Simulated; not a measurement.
Rn+, configuration [Hg] 6p5. All-electron calculation, Dirac Kohn-Sham, PBE, spin-unpolarised, spherical densities, point nucleus; open shells fill j = l - 1/2 first. Program: a radial shooting solver on a logarithmic mesh with Libxc functionals.

Normalised radial functions P(r) = r R(r) (large component), r in bohr:

r	6s1/2	6p1/2
0.0008021	0.0397	0.0048
0.0009488	0.0445	0.0056
0.001113	0.0495	0.0065
0.001307	0.0550	0.0076
0.001533	0.0607	0.0090
0.001799	0.0668	0.0105
0.002129	0.0734	0.0125
0.002498	0.0798	0.0149
0.002931	0.0861	0.0177
0.00344	0.0919	0.0211
0.004037	0.0970	0.0252
0.004775	0.1009	0.0303
0.005604	0.1028	0.0363
0.006576	0.1021	0.0434
0.007717	0.0981	0.0517
0.009129	0.0893	0.0618
0.01071	0.0758	0.0727
0.01257	0.0565	0.0847
0.01475	0.0310	0.0974
0.01731	-0.0002	0.1098
0.02048	-0.0381	0.1213
0.02403	-0.0763	0.1289
0.0282	-0.1126	0.1309
0.0331	-0.1414	0.1244
0.03884	-0.1561	0.1067
0.04595	-0.1486	0.0737
0.05392	-0.1144	0.0280
0.06327	-0.0527	-0.0290
0.07425	0.0303	-0.0906
0.08714	0.1197	-0.1456
0.1031	0.1951	-0.1797
0.121	0.2216	-0.1741
0.142	0.1826	-0.1217
0.1666	0.0748	-0.0254
0.1955	-0.0782	0.0950
0.2312	-0.2329	0.2081
0.2714	-0.3099	0.2594
0.3185	-0.2697	0.2233
0.3737	-0.1068	0.0962
0.4386	0.1305	-0.0898
0.5188	0.3617	-0.2815
0.6088	0.4657	-0.3888
0.7144	0.3961	-0.3719
0.8384	0.1576	-0.2200
0.9839	-0.1823	0.0326
1.164	-0.5371	0.3345
1.366	-0.7781	0.5836
1.603	-0.8751	0.7428
1.881	-0.8305	0.7911
2.225	-0.6752	0.7316
2.611	-0.4836	0.6015
3.064	-0.3025	0.4408
3.596	-0.1640	0.2873
4.22	-0.0762	0.1657
4.991	-0.0283	0.0802
5.858	-0.0089	0.0340
6.874	-0.0022	0.0119
8.067	-0.0004	0.0034
9.466	-0.0001	0.0007
11.2	0.0000	0.0001
13.14	0.0000	0.0000
15.42	0.0000	0.0000

6s1/2: eigenvalue -30.419 eV, 5 radial nodes at r = 0.0173, 0.0703, 0.181, 0.403, 0.906 bohr, <r> = 1.84 bohr, 90 % of the charge inside 2.65 bohr. 6p1/2: eigenvalue -18.680 eV, 4 radial nodes at r = 0.0585, 0.173, 0.407, 0.966 bohr, <r> = 2.15 bohr, 90 % of the charge inside 3.15 bohr.

The calculation behind this took 0.17 s on one thread (processor not recorded).
